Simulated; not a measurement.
Starting geometry of a relaxation: [H6NSi2]− (intended: bonds 6 H–Si, 2 N–Si), torsions set: Si1-N2-Si3-H7 = 90 deg, H4-Si1-N2-Si3 = 180 deg.

```xyz
9

Si     1.5056    -0.3327     0.0486
N     -0.0361    -0.3526    -0.5843
Si    -1.5394     0.2528    -0.1957
H      2.4011    -1.1124    -0.8574
H      2.1827     1.0042     0.1787
H      1.7570    -0.9266     1.4046
H     -1.8926     1.6152    -0.7255
H     -1.6184     0.3976     1.2873
H     -2.7599    -0.5454    -0.5562
```
Charge -1, spin multiplicity 1.

Task: Does this structure survive relaxation with PBE0/def2-TZVPD, restricted, and what comes out?

Result: After 13 energy evaluations the energy has fallen by 13.50 kJ/mol and the intended bonds are there. The end point (Cs): minimum. The set torsions now read 62, 179°.

Final geometry:
Bond lengths (Å): Si1–N2 1.643, Si1–H4 1.513, Si1–H5 1.521, Si1–H6 1.521, N2–Si3 1.643, Si3–H7 1.521, Si3–H8 1.521, Si3–H9 1.513; angles (°): N2–Si1–H4 113.4, N2–Si1–H5 117.3, N2–Si1–H6 117.3, H4–Si1–H5 102.5, H4–Si1–H6 102.5, H5–Si1–H6 101.8, Si1–N2–Si3 142.0, N2–Si3–H7 117.3, N2–Si3–H8 117.3, N2–Si3–H9 113.4, H7–Si3–H8 101.9, H7–Si3–H9 102.4, H8–Si3–H9 102.5.

Bonds are judged by distance (1.2 times the sum of covalent radii, 1.32 for bridging hydrogen, 1.5 where pieces are held stiffly; atoms across a flat four-ring of two O, N, S or halogen bridges, and doubly bridged s-block atoms, are not joined).
